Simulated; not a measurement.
Kinetic energies: the exact non-interacting value of the Kohn-Sham orbitals and orbital-free approximations, as 100 (|E| - |E exact|)/|E exact|, negative where the magnitude is too small. Species: Am+ [Rn] 5f7 7s1; Am2+ [Rn] 5f7; Ag+ [Kr] 4d10; Fe3+ [Ar] 3d5; Hg [Hg]. All-electron calculation, non-relativistic Kohn-Sham, exchange-only LDA, spin-polarised, spherical densities, point nucleus. Program: a radial shooting solver on a logarithmic mesh with Libxc functionals. Every spin shell is full or empty, so the densities are truly spherical. Functionals are evaluated on that one density, not self-consistently.

functional           Am+     Am2+      Ag+     Fe3+       Hg
exact (hartree)  27679.7  27679.4  5190.33  1257.11  18395.9
Thomas-Fermi       -4.35    -4.35    -5.39    -6.56    -4.62
von Weizsacker    -66.61   -66.61   -57.63   -47.90   -64.62
TF + vW           +29.04   +29.04   +36.98   +45.54   +30.76
TF + vW/9          -0.64    -0.64    -0.68    -0.77    -0.69
TF + vW/5          +2.33    +2.33    +3.08    +3.86    +2.45
revAPBEK           +0.18    +0.18    +0.31    +0.35    +0.17
Perdew 92          -0.64    -0.64    -0.68    -0.76    -0.68
Thakkar            -0.81    -0.81    -0.55    -0.41    -0.79
Pearson            -0.78    -0.78    -0.94    -1.32    -0.84
LKT               +14.92   +14.92   +19.62   +25.09   +15.89
DePristo-Kress     -0.19    -0.19    -0.09    -0.09    -0.21
Ernzerhof          -0.45    -0.45    -0.40    -0.32    -0.48

Timing: 5 timed runs behind this took 0.12 to 0.31 s of wall time each (median 0.28 s), on one thread (processor not recorded).
